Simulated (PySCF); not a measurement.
# Rn³⁺ (radon, charge +3) across methods

[Xe] 4f14 5d10 6s2 6p3, high-spin 4S determinant. Calculation: PySCF 2.14, in cc-pVQZ-DK3; the spin-free X2C one-electron Hamiltonian (Gaussian nucleus).

```csv
method,E (hartree),mean ε 6s α (eV),mean ε 6s β (eV),mean ε 6p α (eV),Σ⟨r²⟩ (bohr²),⟨S²⟩
UHF,-23550.66912,-60.360,-52.474,-40.711,48.71,3.753
r2SCAN,-23557.17,-52.613,-49.292,-36.247,48.39,3.752
B97-3,-23556.66,-54.171,-50.564,-37.085,48.32,3.751
LDA,-23543.32,-51.901,-49.962,-35.836,48.39,3.751
PBE,-23557.38,-51.677,-49.376,-35.710,48.42,3.751
PBE0,-23556.99,-54.139,-50.521,-37.188,48.39,3.751
```

Question: Estimate the same row for BHandHLYP.

Answer: E (hartree) = -23556.90; mean ε 6s α (eV) = -56.255; mean ε 6s β (eV) = -51.751; mean ε 6p α (eV) = -38.320; Σ⟨r²⟩ (bohr²) = 48.51; ⟨S²⟩ = 3.751.

Spin-orbit coupling, which splits the p, d and f shells strongly at this Z, is absent. Spin-orbit coupling is strong in this species (close to jj coupling), so the high-spin LS determinant is a model state, not a physical level.
